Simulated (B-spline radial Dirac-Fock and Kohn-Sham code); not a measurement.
Core-hole lifetimes of Pa⁶⁺

System: Pa⁶⁺, configuration [Xe] 4f14 5d10 6s2 6p5.

These are calculated numbers from a radial finite-basis atomic code; the model is one-electron (LDA, Dirac) transition rates at Dirac-Fock energies.

Partial widths are in eV. Coster-Kronig decay leaves a hole in the same principal shell; its rates are the weakest part of the model, often 1.5 to 2.5 times too large and more for N holes. Holes without an open Auger channel, or with an unreliable SCF state, are not listed.

| hole | radiative | Auger | Coster-Kronig | total | fluorescence yield | lifetime (fs) |
| --- | --- | --- | --- | --- | --- | --- |
| K | 87.0 | 2.02 | 0 | 89.0 | 0.977 | 0.00740 |
| L1 | 2.33 | 2.23 | 11.1 | 15.7 | 0.148 | 0.0420 |
| L2 | 4.01 | 3.11 | 0.849 | 7.97 | 0.504 | 0.0826 |
| L3 | 3.40 | 4.54 | 0 | 7.94 | 0.428 | 0.0829 |
| M1 | 0.108 | 1.61 | 17.5 | 19.3 | 0.00561 | 0.0342 |
| M2 | 0.118 | 1.72 | 12.5 | 14.3 | 0.00825 | 0.0460 |
| M3 | 0.131 | 2.37 | 8.08 | 10.6 | 0.0124 | 0.0622 |
| M4 | 0.165 | 3.21 | 0.0107 | 3.38 | 0.0488 | 0.195 |
| M5 | 0.153 | 3.42 | 0 | 3.58 | 0.0428 | 0.184 |
| N1 | 0.00607 | 0.405 | 9.59 | 10.0 | 0.000606 | 0.0658 |
| N2 | 0.00768 | 0.437 | 8.27 | 8.71 | 0.000881 | 0.0755 |
| N3 | 0.00549 | 0.495 | 6.11 | 6.61 | 0.000831 | 0.0995 |
| N4 | 0.00372 | 0.603 | 4.74 | 5.35 | 0.000696 | 0.123 |
| N5 | 0.00288 | 0.680 | 4.29 | 4.97 | 0.000580 | 0.132 |
| N6 | 0.000111 | 0.0623 | 0 | 0.0625 | 0.00177 | 10.5 |
| N7 | 0.000101 | 0.0573 | 0 | 0.0574 | 0.00176 | 11.5 |
